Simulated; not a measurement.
Reaction (isomerisation): `C[SiH]1CO1` → `C=C(O)[SiH3]`

Gas-phase electronic energies from the program, PBE0-D4/def2-TZVP geometries. CCSD(T)/CBS is the MP2 limit (def2-TZVPP, def2-QZVPP) plus CCSD(T) − MP2 in def2-TZVPP, frozen cores. Each species was taken in one conformer, which may not be the lowest.

```tsv
species	CCSD(T)/CBS(def2) energy (Eh)
`C[SiH]1CO1`	-443.95856
`C=C(O)[SiH3]`	-443.92889
```

(1) Work out ΔE.

Largest T1 diagnostic among the species: 0.013.

## Answers

(1) ΔE = (-443.92889) − (-443.95856) = 0.02967 Eh = +0.81 eV.

In def2-TZVPP, CCSD(T) changes the Hartree–Fock value by +0.19 eV (the triples alone add −0.00 eV) and MP2 changes it by +0.31 eV. From BLYP to BHLYP (50 % exact exchange), in def2-TZVPP and without D4, ΔE moves by +0.06 eV.

Wall-clock times of runs on species here: PBE0-D4/def2-TZVP vibrational analysis (2 runs), 2.1 to 2.3 min each. They ran on 2 threads of Arm Neoverse V2. Shared hosts; development build.
